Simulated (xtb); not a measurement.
xtb was given this input:
```
$ xtb mol.xyz --gfn 2 --uhf 1 --opt vtight --json

# file mol.xyz
6

C     -0.68286645     0.04978470    -0.10997447
N      0.67433350    -0.04688080     0.19437618
H     -1.24717610    -0.79563603     0.05044433
H     -1.11905013     0.99649624     0.08723211
H      1.25799728     0.75806113    -0.10504097
H      1.11387720    -0.90929714    -0.05519929
```

Estimate the dipole moment that GFN2-xTB (xtb 6.7.1) returns for this input.

1.41 D

Estimate the total energy at the end of the optimisation that GFN2-xTB returns for this input.

-7.0050 Eh
